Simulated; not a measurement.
Consider the formal exchange of groups at a C–N bond: `BN(B)CC` + `[GeH2]` → `C[CH2][GeH]` + `BNB`.

Computed with an electronic-structure code on PBE0-D4/def2-TZVP structures; ΔE is electronic, products minus reactants. CCSD(T)/CBS adds triple-zeta CCSD(T) − MP2 to the extrapolated MP2 energy (def2 sets, frozen cores). DFT in def2-TZVPP. HSE06 is defined as in plane-wave codes. For Ge outer-core shells are correlated without core-valence functions, which leaves a few kJ/mol of doubt a bond. Scalar relativity is left out up to krypton. One conformer a species, not always the lowest.

Q: Is it downhill or uphill in electronic energy at CCSD(T)/CBS, and by how much? (An estimate is asked.)

A: the program gave: Downhill: ΔE = -51.1 kJ/mol.

Q: What do these levels give: r2SCAN0-D4, HSE06-D4, CAM-B3LYP-D4, B2PLYP, revPBE, PBE0, r2SCANh, HSE06, MP2/def2-SVP, SCS-MP2/def2-TZVPP, CCSD/def2-TZVPP, CCSD/CBS(def2)? (An estimate is asked.)

A: Computed: r2SCAN0-D4 -49.2, HSE06-D4 -48.7, CAM-B3LYP-D4 -43.8, B2PLYP -50.5, revPBE -56.3, PBE0 -50.9, r2SCANh -51.1, HSE06 -51.1, MP2/def2-SVP -39.0, SCS-MP2/def2-TZVPP -48.5, CCSD/def2-TZVPP -46.2, CCSD/CBS(def2) -51.1 kJ/mol.

Largest T1 diagnostic among the species: 0.012.

Leaving LDA and LC-ωPBE aside and taking each functional with its dispersion term where it has one, the values, not all of them listed here, spread over 6.8 kJ/mol, from B2PLYP to B97M-V. LDA lies +10.2 kJ/mol from PBE without D4. The D4 term adds +4.1 kJ/mol with B3LYP and +2.6 kJ/mol with PBE0; it sums over pairs of atoms, weighted by their polarisabilities, and B3LYP, whose exchange is more repulsive, gets the larger term.

B3LYP here is the variant with VWN-RPA as its local correlation; programs differ in this.

Wall-clock times of runs on species here (3 to 14 atoms): LC-wPBE/def2-TZVPP single point, 0.8 s on 4 threads; HSE06-D4/def2-TZVPP single point, 0.85 s on 2 threads; B97M-V/def2-TZVPP single point (4 runs), 1.7 to 7 s each on 2 to 4 threads; PBE0-D4/def2-TZVP vibrational analysis (4 runs), 3 s to 2.7 min each on 2 to 4 threads. They ran on AMD EPYC 7B13 or AMD EPYC 9R45 (where recorded). Some hosts were shared, so the times are rough. The program was a development build.
